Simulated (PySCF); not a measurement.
H₆B₂, quintet, at a GFN2-xTB geometry of the parent state (a higher spin typed on purpose: for a closed-shell molecule this is an excited state); SVWN5/6-31G (PySCF).

Input for PySCF:
```python
from pyscf import gto, scf, dft

mol = gto.M(
    atom='''
B     0.90405671    0.00013343   -0.00128492
B    -0.90405671   -0.00013343    0.00128492
H    -0.00015442    0.95045980   -0.00994557
H     1.51159528    0.01074595    1.00347935
H     1.50873984   -0.01030016   -1.00777209
H     0.00015442   -0.95045980    0.00994557
H    -1.50873984    0.01030016    1.00777209
H    -1.51159528   -0.01074595   -1.00347935
''',
    basis='6-31g',
    spin=4,
    verbose=4,
)

mf = dft.ROKS(mol)
mf.xc = 'lda,vwn'
mf.kernel()
```

What the program printed (banner, timings and long lists left out):

```
PySCF version 2.14.0

[INPUT] verbose = 4
[INPUT] num. atoms = 8
[INPUT] num. electrons = 16
[INPUT] charge = 0
[INPUT] spin (= nelec alpha-beta = 2S) = 4
[INPUT] symmetry False subgroup None
[INPUT] Mole.unit = angstrom
[INPUT] Symbol           X                Y                Z      unit          X                Y                Z       unit  Magmom
[...]
nuclear repulsion = 31.9582310100776
number of shells = 22
number of NR pGTOs = 68
number of NR cGTOs = 30
basis = 6-31g
ecp = {}

******** <class 'pyscf.dft.roks.ROKS'> ********
method = ROKS
initial guess = minao
damping factor = 0
level_shift factor = 0
DIIS = <class 'pyscf.scf.diis.CDIIS'>
diis_start_cycle = 1
diis_space = 8
diis_damp = 0
SCF conv_tol = 1e-09
SCF conv_tol_grad = None
SCF max_cycles = 50
direct_scf = True
direct_scf_tol = 1e-13
num. doubly occ = 6  num. singly occ = 4
XC library pyscf.dft.libxc version 7.1.2
    S. Lehtola, C. Steigemann, M. J. T. Oliveira, and M. A. L. Marques,  SoftwareX 7, 1–5 (2018)
XC functionals = lda,vwn
    P. A. M. Dirac,  Math. Proc. Cambridge Philos. Soc. 26, 376 (1930)
    F. Bloch,  Z. Phys. 57, 545 (1929)
    S. H. Vosko, L. Wilk, and M. Nusair,  Can. J. Phys. 58, 1200 (1980)
radial grids:
    Treutler-Ahlrichs [JCP 102, 346 (1995); DOI:10.1063/1.469408] (M4) radial grids

becke partition: Becke, JCP 88, 2547 (1988); DOI:10.1063/1.454033
pruning grids: <function nwchem_prune>
grids dens level: 3
symmetrized grids: False
atomic radii adjust function: <function treutler_atomic_radii_adjust>
small_rho_cutoff = 0
Set gradient conv threshold to 3.16228e-05
tot grids = 86944
init E= -52.4248585348939
[...]
cycle= 1 E= -51.9815069307993  delta_E= 0.443  |g|= 0.218  |ddm|= 5.83
[...]
cycle= 2 E= -51.9356069787011  delta_E= 0.0459  |g|= 0.353  |ddm|= 4.06
[...]
cycle= 3 E= -52.0013688094778  delta_E= -0.0658  |g|= 0.105  |ddm|= 3.94
[...]
cycle= 4 E= -51.9992802521506  delta_E= 0.00209  |g|= 0.129  |ddm|= 1.27
[...]
cycle= 5 E= -52.0055426362628  delta_E= -0.00626  |g|= 0.0959  |ddm|= 0.832
[...]
cycle= 6 E= -51.9933665987456  delta_E= 0.0122  |g|= 0.151  |ddm|= 1.39
[...]
cycle= 7 E= -51.994588563995  delta_E= -0.00122  |g|= 0.145  |ddm|= 0.12
[...]
cycle= 8 E= -51.9991718750993  delta_E= -0.00458  |g|= 0.12  |ddm|= 0.502
[...]
cycle= 9 E= -51.9976320326841  delta_E= 0.00154  |g|= 0.134  |ddm|=  1.8
[...]
cycle= 10 E= -52.0013907050207  delta_E= -0.00376  |g|= 0.117  |ddm|= 0.447
[...]
cycle= 11 E= -51.9994726574355  delta_E= 0.00192  |g|= 0.118  |ddm|= 1.38
[...]
cycle= 12 E= -51.9998041491935  delta_E= -0.000331  |g|= 0.116  |ddm|= 0.0475
[...]
cycle= 13 E= -51.9983782304497  delta_E= 0.00143  |g|= 0.131  |ddm|= 1.67
[...]
cycle= 14 E= -51.9900007304826  delta_E= 0.00838  |g|= 0.162  |ddm|= 0.865
[...]
cycle= 15 E= -51.9831968810544  delta_E= 0.0068  |g|= 0.183  |ddm|= 0.597
[...]
cycle= 16 E= -51.9960813227192  delta_E= -0.0129  |g|= 0.137  |ddm|= 3.38
[...]
cycle= 17 E= -51.9953079637515  delta_E= 0.000773  |g|= 0.141  |ddm|= 0.108
[...]
cycle= 18 E= -51.984875383045  delta_E= 0.0104  |g|= 0.189  |ddm|= 0.96
[...]
cycle= 19 E= -51.9828325944546  delta_E= 0.00204  |g|= 0.184  |ddm|= 4.37
[...]
cycle= 20 E= -51.9985640995516  delta_E= -0.0157  |g|= 0.13  |ddm|= 1.53
[...]
cycle= 21 E= -51.9852634122934  delta_E= 0.0133  |g|= 0.184  |ddm|= 2.93
[...]
cycle= 22 E= -52.0070795690249  delta_E= -0.0218  |g|= 0.0869  |ddm|= 1.76
[...]
cycle= 23 E= -51.9916356292765  delta_E= 0.0154  |g|= 0.158  |ddm|= 1.34
[...]
cycle= 24 E= -51.9934044710891  delta_E= -0.00177  |g|= 0.149  |ddm|= 0.177
[...]
cycle= 25 E= -51.9922494931457  delta_E= 0.00115  |g|= 0.154  |ddm|= 0.0936

WARN: HOMO 0.0790567109359429 >= LUMO 0.0467860476357331

cycle= 26 E= -51.982690404277  delta_E= 0.00956  |g|= 0.101  |ddm|= 8.96
[...]
cycle= 27 E= -51.98308035604  delta_E= -0.00039  |g|= 0.195  |ddm|= 9.16

WARN: HOMO 0.0790494497043272 >= LUMO 0.0504267524190494

cycle= 28 E= -51.9836243738155  delta_E= -0.000544  |g|= 0.0851  |ddm|= 9.26
[...]
cycle= 29 E= -51.9884404011303  delta_E= -0.00482  |g|= 0.148  |ddm|= 8.96
[...]
cycle= 30 E= -51.9987066779086  delta_E= -0.0103  |g|= 0.131  |ddm|= 1.69
[...]
cycle= 31 E= -51.9943677218768  delta_E= 0.00434  |g|= 0.149  |ddm|= 0.451
[...]
cycle= 32 E= -51.98480747104  delta_E= 0.00956  |g|= 0.158  |ddm|= 2.44
[...]
cycle= 33 E= -51.9871826954085  delta_E= -0.00238  |g|= 0.171  |ddm|= 0.761

WARN: HOMO 0.0785698353769626 >= LUMO 0.047220979122943

cycle= 34 E= -51.9812502127715  delta_E= 0.00593  |g|= 0.103  |ddm|= 9.13
[...]
cycle= 35 E= -51.987411710719  delta_E= -0.00616  |g|= 0.174  |ddm|= 9.15

WARN: HOMO 0.078385428999615 >= LUMO 0.0469565116352982

cycle= 36 E= -51.9818603257822  delta_E= 0.00555  |g|= 0.0992  |ddm|= 9.33
[...]
cycle= 37 E= -51.9863818579464  delta_E= -0.00452  |g|= 0.181  |ddm|= 9.35

WARN: HOMO 0.0782263145461908 >= LUMO 0.0456637312812151

cycle= 38 E= -51.9809099114884  delta_E= 0.00547  |g|= 0.108  |ddm|= 9.27
[...]
cycle= 39 E= -52.0017088212755  delta_E= -0.0208  |g|= 0.0982  |ddm|= 8.99
[...]
cycle= 40 E= -51.9961166391754  delta_E= 0.00559  |g|= 0.144  |ddm|= 1.22
[...]
cycle= 41 E= -51.991750000419  delta_E= 0.00437  |g|= 0.124  |ddm|= 1.18
[...]
cycle= 42 E= -52.0023269808835  delta_E= -0.0106  |g|= 0.115  |ddm|= 0.804
[...]
cycle= 43 E= -52.0056980662664  delta_E= -0.00337  |g|= 0.0958  |ddm|= 0.322
[...]
cycle= 44 E= -52.0000264364079  delta_E= 0.00567  |g|= 0.118  |ddm|= 1.01
[...]
cycle= 45 E= -52.0004030022904  delta_E= -0.000377  |g|= 0.115  |ddm|= 0.243
[...]
cycle= 46 E= -52.0010434778723  delta_E= -0.00064  |g|= 0.114  |ddm|= 0.0701
[...]
cycle= 47 E= -52.0018197675565  delta_E= -0.000776  |g|= 0.113  |ddm|= 0.0796
[...]
cycle= 48 E= -51.9976967340073  delta_E= 0.00412  |g|= 0.126  |ddm|= 0.176
[...]
cycle= 49 E= -52.0032764033586  delta_E= -0.00558  |g|= 0.0972  |ddm|= 0.512
[...]
cycle= 50 E= -52.0043586728646  delta_E= -0.00108  |g|= 0.0961  |ddm|= 0.296
SCF not converged.
SCF energy = -52.0043586728646
```

The run did not converge; its last values are not results.
